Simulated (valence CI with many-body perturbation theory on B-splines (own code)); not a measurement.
**Level structure of Mc XXXIV**

Level of theory: valence CI with perturbative core correlation (CI+MBPT): four valence electrons over a frozen Dirac-Fock core [Xe] 4f14 5d10, a basis of 7 s, 7 p, 7 d, 7 f, 4 g, 2 h functions for each j, with the one-electron correlation potential Σ1 (screened to all orders), the two-electron term Σ2, the three-electron term Σ3, Breit, model QED; selected single and double excitations, second order for the rest, scaled by the run's own slope (own B-spline code, finite nucleus).

No measured spectrum was set against this ion. As an estimate, large intervals hold to a few tenths of a per cent, small ones and those within an open d or f shell to about a per cent. The start configuration was taken from a lighter ion of the sequence.

Levels 91 to 135 of 193, with energies above the lowest level, (5f5/2^4) J=4. "Leading %" is the weight of the configuration and term that name the level; weights of strongly mixed levels are sums over their largest components and can fall short. In the jj column 3d3/2^4 stands for four electrons in 3d with j = 3/2. Lifetimes count E1, E2, E3, M1 and M2 decay at the calculated energies, and are blank where another channel may lead or the interval is too uncertain; long ones can be off by a factor of two.

```tsv
No.	Configuration	Term	J	E (eV)	Leading %	Second component	Lifetime	Leading jj
91	5f4	3H	6	32.526	55	19 % 5f4 3I	70.7 μs	5f5/2 5f7/2^3 (64 %)
92	5f3 6s	3G°	3	32.590	47	24 % 5f3 6s 5D°	872 ns	5f5/2^2 5f7/2 6s (98 %)
93	5f4	3I	5	32.773	25	21 % 5f4 5F	34.3 μs	5f5/2 5f7/2^3 (93 %)
94	5f4	3D	1	32.851	56	28 % 5f4 3P	31.5 μs	5f5/2 5f7/2^3 (97 %)
95	5f4	3H	4	32.881	32	26 % 5f4 3G	30.7 μs	5f5/2 5f7/2^3 (72 %)
96	5f4	3L	9	32.889	73	27 % 5f4 3M	79.1 μs	5f5/2 5f7/2^3 (100 %)
97	5f4	3F	3	32.973	41	36 % 5f4 3D	42.3 μs	5f5/2 5f7/2^3 (97 %)
98	5f3 6s	3D°	1	33.338	65	22 % 5f3 6s 3P°	331 ns	5f5/2^2 5f7/2 6s (95 %)
99	5f3 6s	1D°	2	33.344	35	33 % 5f3 6s 3D°	586 ns	5f5/2^2 5f7/2 6s (90 %)
100	5f4	3F	2	33.639	42	34 % 5f4 3P	33.3 μs	5f5/2 5f7/2^3 (57 %)
101	5f3 6s	1H°	5	33.722	29	20 % 5f3 6s 3I°	1.20 μs	5f5/2^2 5f7/2 6s (89 %)
102	5f4	3H	6	34.283	69	20 % 5f4 1I	80.9 μs	5f5/2^2 5f7/2^2 (52 %)
103	5f3 6s	3H°	4	34.339	44	29 % 5f3 6s 3G°	955 ns	5f5/2^2 5f7/2 6s (93 %)
104	5f4	3F	4	34.392	27	22 % 5f4 1G	12.0 μs	5f5/2^2 5f7/2^2 (54 %)
105	5f4	3I	7	34.506	50	38 % 5f4 1K		5f5/2 5f7/2^3 (98 %)
106	5f4	3M	10	34.956	53	46 % 5f4 1N	80.3 μs	5f5/2 5f7/2^3 (96 %)
107	5f4	1G	4	35.156	47	29 % 5f4 3F	46.1 μs	5f5/2 5f7/2^3 (86 %)
108	5f4	3H	5	35.481	35	25 % 5f4 3G	26.2 μs	5f5/2 5f7/2^3 (88 %)
109	5f4	3G	3	35.528	44	35 % 5f4 3F	21.6 μs	5f5/2 5f7/2^3 (91 %)
110	5f4	3H	6	35.866	27	24 % 5f4 1I	46.5 μs	5f5/2 5f7/2^3 (92 %)
111	5f4	1D	2	36.032	54	24 % 5f4 3D	24.2 μs	5f5/2 5f7/2^3 (87 %)
112	5f4	3G	5	36.091	52	30 % 5f4 3H	28.0 μs	5f5/2 5f7/2^3 (89 %)
113	5f4	1I	6	36.398	44	31 % 5f4 3H	44.5 μs	5f5/2 5f7/2^3 (81 %)
114	5f3 6s	5I°	7	36.735	55	18 % 5f3 6s 3K°	8.08 μs	5f5/2 5f7/2^2 6s (89 %)
115	5f4	3F	3	36.769	39	24 % 5f4 5D	32.5 μs	5f5/2 5f7/2^3 (93 %)
116	5f4	1G	4	36.784	36	24 % 5f4 3H	19.2 μs	5f5/2 5f7/2^3 (76 %)
117	5f4	3K	8	37.579	49	46 % 5f4 1L	66.2 μs	5f5/2 5f7/2^3 (98 %)
118	5f3 6s	3I°	6	37.751	37	26 % 5f3 6s 5I°	4.42 μs	5f5/2 5f7/2^2 6s (94 %)
119	5f3 6s	5D°	4	37.908	51	23 % 5f3 6s 3F°	2.41 μs	5f5/2^2 5f7/2 6s (64 %)
120	5f2 6s2	3H	4	38.025	48	17 % 5f4 3F	17.2 μs	5f5/2^2 6s^2 (56 %)
121	5f4	3I	7	38.317	58	29 % 5f4 3K		5f5/2 5f7/2^3 (98 %)
122	5f4	3P	2	38.397	33	24 % 5f4 1D	11.2 μs	5f5/2^2 5f7/2^2 (58 %)
123	5f3 6s	3H°	5	38.554	42	33 % 5f3 6s 5F°	1.67 μs	5f5/2 5f7/2^2 6s (96 %)
124	5f3 6s	5I°	8	38.981	50	33 % 5f3 6s 3L°	1.96 μs	5f5/2 5f7/2^2 6s (83 %)
125	5f3 6s	5F°	4	38.983	28	20 % 5f3 6s 1G°	2.47 μs	5f5/2 5f7/2^2 6s (89 %)
126	5f4	3F	2	39.448	34	33 % 5f4 3P	7.41 μs	5f5/2 5f7/2^3 (80 %)
127	5f3 6s	3H°	6	39.510	45	29 % 5f3 6s 3I°	1.39 μs	5f5/2 5f7/2^2 6s (97 %)
128	5f3 6s	5S°	2	39.581	33	30 % 5f3 6s 3D°	2.32 μs	5f5/2 5f7/2^2 6s (94 %)
129	5f4	3D	1	39.665	51	30 % 5f4 3P	6.89 μs	5f5/2 5f7/2^3 (91 %)
130	5f3 6s	3G°	3	39.728	29	20 % 5f3 6s 5F°	1.17 μs	5f5/2 5f7/2^2 6s (80 %)
131	5f4	3H	4	39.880	45	21 % 5f2 6s2 3H	5.12 μs	5f5/2 5f7/2^3 (39 %)
132	5f4	3G	5	39.951	46	26 % 5f4 3H	9.69 μs	5f5/2 5f7/2^3 (89 %)
133	5f4	1F	3	39.982	53	24 % 5f4 3D	24.6 μs	5f5/2 5f7/2^3 (94 %)
134	5f3 6s	3D°	3	40.071	33	23 % 5f3 6s 3G°	933 ns	5f5/2^2 5f7/2 6s (65 %)
135	5f3 6s	3G°	4	40.264	34	27 % 5f3 6s 3F°	697 ns	5f5/2 5f7/2^2 6s (94 %)
```

Where two levels of one J and parity lie close, their mixing, g and order are uncertain.

Time and hardware: the run behind this took 3 min of wall time on one thread of Intel Xeon at 2.3 GHz. The host was shared, so the time is rough.
